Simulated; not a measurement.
Reactions of CH₆BNOS (`BOC(N)S`).

Calculated with an electronic-structure code (gas phase, PBE0-D4/def2-TZVP geometries, no zero-point term in ΔE). CBS: MP2 limit from def2 TZ/QZ plus the TZ coupled-cluster correction, frozen cores. This one scheme is used for every species, atoms too. No spin–orbit coupling; open shells (•) take unrestricted orbitals. Spin–orbit coupling would lower the free atoms: a little for B, C, O, S. Each species was taken in one conformer, which may not be the lowest.

```csv
reaction,CCSD(T)/CBS(def2) (kcal/mol)
`BOC(N)S` + H₂ → `BOCN` + H₂S,-16.2
`BOC(N)S` → B• + C• + 6 H• + N• + O• + S•,949.1
`BOC(N)S` + silanol → `NC(S)O[SiH3]` + `BO`,?
`BOC(N)S` + H–F → `NC(F)S` + `BO`,1.6
```

(1) Fill in the missing values. (Estimate.)

Largest T1 diagnostic: 0.014, for B•.

Results:

(1) Computed: `BOC(N)S` + silanol → `NC(S)O[SiH3]` + `BO`: -0.2 kcal/mol.

Wall times of runs on species here: PBE0-D4/def2-TZVP vibrational analysis (7 runs), 0.15 s to 2 min each. They ran on 2 threads of Arm Neoverse V1 or Arm Neoverse V2 (where recorded). Some shared hosts; development build.
